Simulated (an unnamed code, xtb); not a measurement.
One start, two levels: Cl2H6Si3 (intended: SMILES [SiH3][Si@H](Cl)[SiH2]Cl), torsions set: Cl3-Si2-Si4-Cl5 = 120 deg, H6-Si1-Si2-Cl3 = -60 deg.

```xyz
11

Si     1.2597     0.8080    -1.1557
Si     0.2171    -0.8651    -0.1095
Cl    -0.6402    -2.1466    -1.5253
Si    -1.3854    -0.0228     1.1952
Cl    -1.0183    -0.5666     3.1830
H      2.3120     0.2582    -2.0230
H      1.8632     1.7023    -0.1569
H      0.2894     1.5571    -1.9676
H      1.1807    -1.6107     0.7133
H     -1.3905     1.4427     1.0764
H     -2.6878    -0.5566     0.7703
```
Charge 0, spin multiplicity 1.

With GFN2-xTB in xtb the first stationary point (minimum) lies 0.374 eV below the start; the intended bonds are there; point group C1.

Question: What does PBE0/def2-TZVP, restricted (unnamed code) give from the same start?

Answer: The same connectivity: the first stationary point (minimum) lies 0.276 eV below the start; the intended bonds are there; point group C1.
Distances (Å): Si1–Si2 2.343, Si1–H6 1.486, Si1–H7 1.487, Si1–H8 1.486, Si2–Cl3 2.075, Si2–Si4 2.343, Si2–H9 1.488, Si4–Cl5 2.065, Si4–H10 1.484, Si4–H11 1.484; angles (°): Si2–Si1–H6 109.4, Si2–Si1–H7 109.4, Si2–Si1–H8 109.3, H6–Si1–H7 109.6, H6–Si1–H8 109.5, H7–Si1–H8 109.5, Si1–Si2–Cl3 109.0, Si1–Si2–Si4 113.3, Si1–Si2–H9 110.8, Cl3–Si2–Si4 106.8, Cl3–Si2–H9 107.5, Si4–Si2–H9 109.3, Si2–Si4–Cl5 107.8, Si2–Si4–H10 111.2 (the first ones only).  Bonds are judged by distance (1.2 times the sum of covalent radii, 1.32 for bridging hydrogen, 1.5 where pieces are held stiffly; atoms across a flat four-ring of two O, N, S or halogen bridges, and doubly bridged s-block atoms, are not joined).
